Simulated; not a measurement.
Fr III, 85 electrons, occupied as [Hg] 6p5 (the NIST ground configuration).

Method: scalar-relativistic Kohn-Sham, PBE, spin-polarised, spherical densities, point nucleus; open shells are filled with parallel spins first (spin-orbit coupling, left out, can overturn this in heavy ions); computed with a radial shooting solver on a logarithmic mesh with Libxc functionals.

Energy parts (hartree):
| part | energy |
|---|---|
| total | -24257.6486 |
| kinetic | 27952.9428 |
| electron-nucleus | -60907.5087 |
| Hartree | 9124.3183 |
| exchange-correlation | -427.4009 |

Orbitals (lengths in bohr, moments of r in powers of bohr; r(max) is where P^2 peaks):
[
 {"orbital": "1s up", "occ.": "1", "eigenvalue (hartree)": "-3727.731", "r(max)": "0.008941"},
 {"orbital": "1s down", "occ.": "1", "eigenvalue (hartree)": "-3727.730", "r(max)": "0.008941"},
 {"orbital": "2s up", "occ.": "1", "eigenvalue (hartree)": "-682.4223", "r(max)": "0.05249"},
 {"orbital": "2s down", "occ.": "1", "eigenvalue (hartree)": "-682.4219", "r(max)": "0.05249"},
 {"orbital": "2p up", "occ.": "3", "eigenvalue (hartree)": "-576.6612", "r(max)": "0.04426"},
 {"orbital": "2p down", "occ.": "3", "eigenvalue (hartree)": "-576.6605", "r(max)": "0.04426"},
 {"orbital": "3s up", "occ.": "1", "eigenvalue (hartree)": "-168.7841", "r(max)": "0.1482"},
 {"orbital": "3s down", "occ.": "1", "eigenvalue (hartree)": "-168.7834", "r(max)": "0.1482"},
 {"orbital": "3p up", "occ.": "3", "eigenvalue (hartree)": "-138.9919", "r(max)": "0.1497"},
 {"orbital": "3p down", "occ.": "3", "eigenvalue (hartree)": "-138.9912", "r(max)": "0.1497"},
 {"orbital": "3d up", "occ.": "5", "eigenvalue (hartree)": "-110.9846", "r(max)": "0.1221"},
 {"orbital": "3d down", "occ.": "5", "eigenvalue (hartree)": "-110.9840", "r(max)": "0.1221"},
 {"orbital": "4s up", "occ.": "1", "eigenvalue (hartree)": "-41.28975", "r(max)": "0.3315"},
 {"orbital": "4s down", "occ.": "1", "eigenvalue (hartree)": "-41.28871", "r(max)": "0.3315"},
 {"orbital": "4p up", "occ.": "3", "eigenvalue (hartree)": "-31.54329", "r(max)": "0.3519"},
 {"orbital": "4p down", "occ.": "3", "eigenvalue (hartree)": "-31.54219", "r(max)": "0.3519"},
 {"orbital": "4d up", "occ.": "5", "eigenvalue (hartree)": "-21.00750", "r(max)": "0.3561"},
 {"orbital": "4d down", "occ.": "5", "eigenvalue (hartree)": "-21.00628", "r(max)": "0.3561"},
 {"orbital": "4f up", "occ.": "7", "eigenvalue (hartree)": "-9.57117", "r(max)": "0.3143"},
 {"orbital": "4f down", "occ.": "7", "eigenvalue (hartree)": "-9.56984", "r(max)": "0.3143"},
 {"orbital": "5s up", "occ.": "1", "eigenvalue (hartree)": "-8.74658", "r(max)": "0.7037"},
 {"orbital": "5s down", "occ.": "1", "eigenvalue (hartree)": "-8.74371", "r(max)": "0.7037"},
 {"orbital": "5p up", "occ.": "3", "eigenvalue (hartree)": "-5.87033", "r(max)": "0.7825"},
 {"orbital": "5p down", "occ.": "3", "eigenvalue (hartree)": "-5.86759", "r(max)": "0.7826"},
 {"orbital": "5d up", "occ.": "5", "eigenvalue (hartree)": "-2.71108", "r(max)": "0.9068"},
 {"orbital": "5d down", "occ.": "5", "eigenvalue (hartree)": "-2.70598", "r(max)": "0.9066"},
 {"orbital": "6s up", "occ.": "1", "eigenvalue (hartree)": "-1.62316", "r(max)": "1.573"},
 {"orbital": "6s down", "occ.": "1", "eigenvalue (hartree)": "-1.59944", "r(max)": "1.568"},
 {"orbital": "6p up", "occ.": "3", "eigenvalue (hartree)": "-0.99795", "r(max)": "1.902"},
 {"orbital": "6p down", "occ.": "2", "eigenvalue (hartree)": "-0.97120", "r(max)": "1.899"}
]

The highest occupied level is 6p down at -26.428 eV. Spin moment in Bohr magnetons: 1. For comparison, the ionisation energy in NIST's Atomic Spectra Database is 34 eV (semi-empirical). In exact Kohn-Sham theory the highest level is minus the ionisation energy, but local and semilocal functionals leave it too shallow, through self-interaction and a potential that decays too fast; potentials with the right tail come closer. The density falls to 0.001 e/bohr^3 at r = 3.97 bohr.

Cost: the calculation behind this needed 0.33 s of wall time on one thread (processor not recorded).
